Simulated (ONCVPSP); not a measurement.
## antimony (Sb): ONCV pseudisation with PBE, scalar-relativistic reference atom.

- Element: Sb
- Generator: ONCVPSP 4.0.1
- Type: optimised norm-conserving Vanderbilt (ONCV)
- Functional: PBE
- Relativity: scalar-relativistic
- Frozen core: [Ar] 3d10
- Valence charge: 23
- Reference configuration: 4s2 4p6 4d10 5s2 5p3
- Partial waves: 4s+5s: rc 1.10 bohr, ncon 5, nbas 8, qcut 11.6 1/bohr, 2 projectors; 4p+5p: rc 1.50 bohr, ncon 4, nbas 7, qcut 8.3 1/bohr, 2 projectors; 4d: rc 0.95 bohr, ncon 4, nbas 6, qcut 11.3 1/bohr, 2 projectors, debl 0.6 Ha
- Local potential: polynomial inside 0.65 bohr (lpopt 5, dvloc0 1 Ha)
- Core correction: Teter function, fcfact 2.25, rcfact 1.15

All-electron outer shells of the reference configuration (PBE, scalar-relativistic, ld1.x):

```json
{"shell": "3p", "level (eV)": "-750.40", "outermost node (bohr)": "0.13", "outermost maximum (bohr)": "0.29"}
{"shell": "3d", "level (eV)": "-515.87", "outermost node (bohr)": "–", "outermost maximum (bohr)": "0.24"}
{"shell": "4s", "level (eV)": "-148.83", "outermost node (bohr)": "0.39", "outermost maximum (bohr)": "0.73"}
{"shell": "4p", "level (eV)": "-101.79", "outermost node (bohr)": "0.39", "outermost maximum (bohr)": "0.76"}
{"shell": "4d", "level (eV)": "-33.51", "outermost node (bohr)": "0.38", "outermost maximum (bohr)": "0.84"}
{"shell": "5s", "level (eV)": "-12.83", "outermost node (bohr)": "0.95", "outermost maximum (bohr)": "1.90"}
{"shell": "5p", "level (eV)": "-4.83", "outermost node (bohr)": "1.04", "outermost maximum (bohr)": "2.35"}
```

Problem. Does this generation succeed?

Solution. No. ONCVPSP 4.0.1 stopped with "test_data: must have ncon+3 <= nbas <= ncon+5, l= 2": the input breaks a rule of the program on the basis size: nbas must lie between ncon + 3 and ncon + 5.

Cost: the ONCVPSP run behind this lasted 0.02 s of wall time on one thread (processor not recorded).
